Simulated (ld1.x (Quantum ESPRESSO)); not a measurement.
barium TM semilocal: all-electron and pseudo phase curves

- Element: Ba
- Generator: ld1.x (Quantum ESPRESSO) 7.5
- Type: norm-conserving Troullier–Martins (semilocal form)
- Functional: PW91
- Relativity: scalar-relativistic
- Frozen core: [Kr] 4d10
- Valence charge: 10
- Reference configuration: 5s2 5p6 5d0 6s0 6p0 (charge +2)
- Partial waves: 5s (bound): rc 2.50 bohr; 5p (bound): rc 2.40 bohr; 5d (bound, empty): rc 2.90 bohr
- Local potential: the d channel
- Core correction: a·sin(br)/r model core, default radius (core density twice the valence density)

The phase is arctan(r·u′/u) with u = r·R(r), unwrapped; energies in Ry, scanned from -5 to 5 Ry. A pole is an energy at which the radial function vanishes at the test radius. The pseudo phase is shifted by a multiple of π to meet the all-electron one at the reference energy, and phase errors are pseudo minus all-electron; the curves can meet again beyond the range given. Levels narrower than the energy grid can be missing from the lists of poles.

| channel | radius (bohr) | reference energy (Ry) | poles, all-electron | poles, pseudo | unbroken range about the reference energy with phases within 0.05 rad | phase error 1 Ry above the reference energy (rad) |
| --- | --- | --- | --- | --- | --- | --- |
| s | 3.14 | -3.39 | -3.29, 1.92 | -3.29, 0.61 | below -1.7 | -0.011 |
| p | 3.14 | -2.28 | -2.04, 3.07 | -2.04, 2.50 | below -0.3 | -0.005 |
| d | 3.14 | -0.96 | -0.14 | -0.15, 4.70 | below 1.5 | -0.003 |

Phases in the p channel:

| E (Ry) | all-electron | pseudo |
| --- | --- | --- |
| -5.00 | 1.395 | 1.395 |
| -4.74 | 1.387 | 1.387 |
| -4.48 | 1.377 | 1.377 |
| -4.22 | 1.366 | 1.366 |
| -3.96 | 1.352 | 1.351 |
| -3.70 | 1.333 | 1.333 |
| -3.44 | 1.308 | 1.307 |
| -3.18 | 1.268 | 1.268 |
| -2.92 | 1.194 | 1.193 |
| -2.66 | 0.980 | 0.977 |
| -2.40 | -0.588 | -0.590 |
| -2.14 | -1.490 | -1.490 |
| -1.88 | -1.644 | -1.645 |
| -1.62 | -1.716 | -1.718 |
| -1.36 | -1.769 | -1.773 |
| -1.10 | -1.820 | -1.827 |
| -0.84 | -1.878 | -1.891 |
| -0.58 | -1.955 | -1.979 |
| -0.32 | -2.072 | -2.123 |
| -0.06 | -2.279 | -2.402 |
| 0.20 | -2.698 | -3.004 |
| 0.46 | -3.415 | -3.776 |
| 0.72 | -3.988 | -4.197 |
| 0.98 | -4.271 | -4.395 |
| 1.24 | -4.419 | -4.504 |
| 1.50 | -4.507 | -4.573 |
| 1.76 | -4.566 | -4.622 |
| 2.02 | -4.609 | -4.659 |
| 2.28 | -4.642 | -4.689 |
| 2.54 | -4.669 | -4.716 |
| 2.80 | -4.691 | -4.741 |
| 3.06 | -4.712 | -4.765 |
| 3.32 | -4.730 | -4.790 |
| 3.58 | -4.748 | -4.817 |
| 3.84 | -4.766 | -4.850 |
| 4.10 | -4.784 | -4.892 |
| 4.36 | -4.803 | -4.952 |
| 4.62 | -4.825 | -5.049 |
| 4.88 | -4.850 | -5.241 |

The run behind this took 2.7 s (wall time) on one thread (processor not recorded).
